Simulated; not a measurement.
Calculated with an electronic-structure code (gas phase, PBE0-D4/def2-TZVP geometries, no zero-point term in ΔE). CBS: MP2 limit from def2 TZ/QZ plus the TZ coupled-cluster correction, frozen cores. DFT in def2-TZVPP. For Se outer-core shells are correlated without core-valence functions, which leaves a few kJ/mol of doubt a bond. Scalar relativity is left out up to krypton. One conformer a species, not always the lowest.

`B[SiH2]OBF` + `O=C[SeH]` → `B[Se]C=O` + `FBO[SiH3]`  (cleavage of the B–Si bond)

`B[SiH2]OBF`:

Z-matrix (Å, degrees):
```
Si
O 1 1.663
B 1 2.000 2 113.1
H 1 1.493 2 109.1 3 -121.9
H 1 1.489 2 106.9 3 121.3
B 2 1.340 1 133.9 3 122.7
H 3 1.196 1 118.3 2 176.6
H 3 1.194 1 123.7 2 -3.9
F 6 1.325 2 118.4 1 179.6
H 6 1.199 2 123.2 1 -0.5
```

`O=C[SeH]`:

Cartesian coordinates in Å:
```
O -1.566 -0.821 0.196
C -0.579 -0.248 -0.139
Se 0.866 0.149 1.073
H -0.392 0.110 -1.167
H 1.670 0.810 0.037
```

`B[Se]C=O`:

```xyz
7

B    -1.297   -0.590    0.045
Se    0.048   -0.135    1.306
C     1.329    0.597    0.016
O     2.386    1.036    0.317
H    -2.299   -1.089    0.443
H    -1.099   -0.361   -1.110
H     0.933    0.543   -1.016
```

`FBO[SiH3]`:

Cartesian coordinates in Å:
```
F 1.115 -2.132 1.313
B 0.980 -1.076 0.526
O -0.224 -0.486 0.454
Si -0.817 0.817 -0.376
H 1.935 -0.691 -0.086
H -1.315 1.801 0.612
H 0.254 1.421 -1.209
H -1.928 0.345 -1.234
```

| species | revPBE energy (Eh) |
| --- | --- |
| `B[SiH2]OBF` | -517.32828 |
| `O=C[SeH]` | -2515.89517 |
| `B[Se]C=O` | -2541.35149 |
| `FBO[SiH3]` | -491.91348 |

Q: Work out ΔE.

A: ΔE = (-2541.35149) + (-491.91348) − (-517.32828) − (-2515.89517) = -0.04152 Eh = -109.0 kJ/mol. CCSD(T)/CBS gives -120.3 kJ/mol.

Largest T1 diagnostic among the species: 0.016.

Leaving LDA and LC-ωPBE aside and taking each functional with its dispersion term where it has one, the values, not all of them listed here, spread over 10.4 kJ/mol, from PBE-QIDH to B97M-V. LDA lies −5.3 kJ/mol from PBE without D4. In def2-TZVPP, CCSD(T) changes the Hartree–Fock value by −10.9 kJ/mol (the triples alone add −3.7 kJ/mol) and MP2 changes it by −20.4 kJ/mol.

Wall-clock times of runs on species here (5 to 10 atoms): LC-wPBE/def2-TZVPP single point (3 runs), 2 to 3.5 s each; B97M-V/def2-TZVPP single point (4 runs), 8 to 15 s each; PBE0-D4/def2-TZVP relaxation (4 runs), 23 to 52 s each; PBE0-D4/def2-TZVP vibrational analysis (4 runs), 69 s to 2.2 min each. They ran on 2 to 4 threads of various AMD EPYC and Arm Neoverse processors (where recorded). Some hosts were shared with other jobs. The program was a development build.
